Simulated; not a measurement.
C2H8N2Si can be A, `C[SiH](N)C=N`, or B, `C=N[SiH2]NC`.

Gas-phase electronic energies from the program, PBE0-D4/def2-TZVP geometries. CCSD(T)/CBS is the MP2 limit (def2-TZVPP, def2-QZVPP) plus CCSD(T) − MP2 in def2-TZVPP, frozen cores. DFT in def2-TZVPP. B3LYP here is the variant with VWN-RPA as its local correlation; programs differ in this. Each species was taken in one conformer, which may not be the lowest.

Problem. Which isomer does CCSD(T)/CBS put lower? Give the gap. (Best estimate.)

Solution. The calculation gave: A, by 36.5 kJ/mol.

Problem. Give E(B) − E(A) in kJ/mol with r2SCAN-D4, B3LYP-D4, ωB97M-V, HF/def2-TZVPP, B2PLYP, CCSD/def2-TZVPP, PBE-D4. (Estimate.)

Solution. The program gave: r2SCAN-D4 39.3, B3LYP-D4 30.4, ωB97M-V 36.8, HF/def2-TZVPP 13.7, B2PLYP 30.1, CCSD/def2-TZVPP 31.9, PBE-D4 40.4. None reverses the order clearly.

Largest T1 diagnostic: 0.012.

In def2-TZVPP, CCSD(T) changes the Hartree–Fock value by +20.5 kJ/mol (the triples alone add +2.2 kJ/mol) and MP2 changes it by +19.9 kJ/mol.

Wall times of runs on species here (13 atoms): PBE-D4/def2-TZVPP single point (2 runs), 2.4 to 2.5 s each; CCSD(T)/def2-TZVPP single point (2 runs), 3.1 to 3.3 min each. They ran on 4 threads of Arm Neoverse V2. The hosts were shared, and the program was a development build.
